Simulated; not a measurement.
The numbers below are computed, except where a source is named.
All-electron atom: Sg2+ in [Rn] 5f14 6d3 7s1 (the NIST ground configuration).

Code: a radial shooting solver on a logarithmic mesh with Libxc functionals. Model: Dirac Kohn-Sham, OLYP, spin-unpolarised, spherical densities, point nucleus; open shells fill j = l - 1/2 first.

Energy parts (hartree):
| part | energy |
|---|---|
| total | -40839.5403 |
| kinetic | 55863.7259 |
| electron-nucleus | -110821.7473 |
| Hartree | 14760.7859 |
| exchange-correlation | -642.3048 |

Orbitals (lengths in bohr, moments of r in powers of bohr; r(max) is where P^2 peaks):
| orbital | occ. | eigenvalue (hartree) | r(max) |
|---|---|---|---|
| 1s1/2 | 2 | -6098.259 | 0.006025 |
| 2s1/2 | 2 | -1207.673 | 0.03828 |
| 2p1/2 | 2 | -1168.189 | 0.02593 |
| 2p3/2 | 4 | -874.4181 | 0.03693 |
| 3s1/2 | 2 | -318.6462 | 0.1094 |
| 3p1/2 | 2 | -301.0305 | 0.1004 |
| 3p3/2 | 4 | -230.8463 | 0.1218 |
| 3d3/2 | 4 | -205.2351 | 0.09252 |
| 3d5/2 | 6 | -192.4801 | 0.09791 |
| 4s1/2 | 2 | -88.36208 | 0.2425 |
| 4p1/2 | 2 | -80.17807 | 0.2375 |
| 4p3/2 | 4 | -60.61768 | 0.2774 |
| 4d3/2 | 4 | -48.37317 | 0.2635 |
| 4d5/2 | 6 | -45.05001 | 0.2741 |
| 4f5/2 | 6 | -28.91432 | 0.2260 |
| 4f7/2 | 8 | -27.95967 | 0.2305 |
| 5s1/2 | 2 | -21.91823 | 0.4874 |
| 5p1/2 | 2 | -18.44028 | 0.4952 |
| 5p3/2 | 4 | -13.09684 | 0.5724 |
| 5d3/2 | 4 | -8.17658 | 0.5980 |
| 5d5/2 | 6 | -7.40299 | 0.6211 |
| 5f5/2 | 6 | -1.80113 | 0.6970 |
| 5f7/2 | 8 | -1.66432 | 0.7115 |
| 6s1/2 | 2 | -3.97754 | 0.9975 |
| 6p1/2 | 2 | -2.85893 | 1.066 |
| 6p3/2 | 4 | -1.92319 | 1.274 |
| 6d3/2 | 3 | -0.75611 | 1.626 |
| 6d5/2 | 0 | -0.69173 | 1.722 |
| 7s1/2 | 1 | -0.77830 | 2.380 |
| 7p1/2 | 0 | -0.55511 | 2.800 |
| 7p3/2 | 0 | -0.45399 | 3.471 |

The highest occupied level is 6d3/2 at -20.575 eV. For comparison, the ionisation energy in NIST's Atomic Spectra Database is 25.8 eV (semi-empirical). In exact Kohn-Sham theory the highest level is minus the ionisation energy, but local and semilocal functionals leave it too shallow, through self-interaction and a potential that decays too fast; potentials with the right tail come closer. The density falls to 0.001 e/bohr^3 at r = 4.06 bohr. Summed over all electrons, <r^2> = 60.13 bohr^2, which gives a Langevin (diamagnetic) susceptibility term of -47.6 x 10^-6 cm^3/mol.

Beside tabulated values, note that spin-unpolarised runs miss the spin-polarisation part of the exchange energy of open shells.

The calculation behind this needed 0.24 s of wall time on one thread (processor not recorded).
